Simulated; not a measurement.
Results of a calculation; reference values are marked as such.
Exchange energies: the exact (Fock) value of the Kohn-Sham orbitals and density-functional approximations, in hartree. Species: Cn [Rn] 5f14 6d10 7s2; Ac2+ [Rn] 7s1; Mn [Ar] 3d5 4s2; Lr2+ [Rn] 5f14 7s1; Sr2+ [Kr]. Code: a radial shooting solver on a logarithmic mesh with Libxc functionals. Model: non-relativistic Kohn-Sham, PBE, spin-polarised, spherical densities, point nucleus. Every spin shell is full or empty, so the densities are truly spherical. Functionals are evaluated on that one density, not self-consistently.

functional        Cn      Ac2+        Mn      Lr2+      Sr2+
exact       -595.266  -408.069  -50.8762  -519.490  -101.644
LDA          -575.72   -393.08   -47.613   -502.05   -96.102
B88          -595.39   -408.15   -51.002   -519.91   -101.68
PBE          -593.17   -406.53   -50.750   -517.93   -101.19
RPBE         -593.69   -406.97   -50.940   -518.42   -101.44
PW91         -595.30   -408.08   -50.970   -519.82   -101.63
OPTX         -608.65   -416.08   -51.199   -531.03   -102.57
WC           -591.91   -405.48   -50.357   -516.75   -100.65
AM05         -576.56   -393.81   -47.948   -502.86   -96.539
B86b         -594.94   -407.87   -51.028   -519.53   -101.67
G96          -597.95   -409.82   -51.087   -522.12   -101.96
EV93         -591.60   -405.68   -51.233   -516.68   -101.55
APBE         -596.17   -408.82   -51.250   -520.65   -102.03
SCAN         -594.91   -408.07   -51.080   -519.54   -101.89
r2SCAN       -593.63   -407.09   -50.940   -518.36   -101.61
MVS          -595.29   -408.15   -50.891   -519.73   -101.69

Time and hardware: 5 timed runs behind this needed 0.17 to 0.38 s of wall time each (median 0.33 s), on one thread (processor not recorded).
